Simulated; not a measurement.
The chromium ion Cr3+, configuration [Ne] 3s1.75 3p6 3d3 4s0.25 (fractional occupations, a model configuration).

Method: Dirac Kohn-Sham, BLYP, spin-unpolarised, spherical densities, finite nucleus; open shells fill j = l - 1/2 first; Fermi nuclear charge, rms radius 3.6452 fm; computed with a radial shooting solver on a logarithmic mesh with Libxc functionals.

Energy parts (hartree):
| part | energy |
|---|---|
| total | -1048.09577 |
| kinetic | 1060.54299 |
| electron-nucleus | -2470.95515 |
| Hartree | 410.03303 |
| exchange-correlation | -47.71665 |

Orbitals (lengths in bohr, moments of r in powers of bohr; <r^-3> diverges for s and p1/2; r(90%) holds 90 % of the orbital's charge):
orbital  occ.  eigenvalue (hartree)  <r^-3>   <1/r>       <r^4>  r(90%)  small-component weight
1s1/2       2             -217.7370       -   23.88  0.00007588   0.113                7.42e-03
2s1/2       2             -26.10884       -   5.067     0.01807   0.455                1.33e-03
2p1/2       2             -22.41595       -   5.008     0.01379   0.424                1.31e-03
2p3/2       4             -22.09784   354.7   4.932     0.01431   0.428                1.29e-03
3s1/2    1.75              -4.21447       -   1.599       1.299    1.32                2.92e-04
3p1/2       2              -3.17693       -   1.482       1.741    1.42                2.58e-04
3p3/2       4              -3.13691   44.92   1.466       1.800    1.43                2.55e-04
3d3/2       3              -1.50974   4.119   1.182       4.721    1.81                1.74e-04
3d5/2       0              -1.50554   4.065   1.179       4.767    1.82                1.73e-04
4s1/2    0.25              -1.10294       -  0.5529       62.32    3.48                5.66e-05
4p1/2       0              -0.87134       -  0.4859       103.9    3.96                4.64e-05
4p3/2       0              -0.86612   5.894  0.4827       106.1    3.98                4.60e-05

The highest occupied level is 4s1/2 at -30.013 eV. The configuration is held as typed, so some empty levels lie below it. The electron density at the nucleus is 1.143e+04 e/bohr^3.

Run on one thread of a shared host, so times are rough (Arm Neoverse N1): 0.13 s of CPU time, 0.13 s wall, 16 iterations on 2213 mesh points.
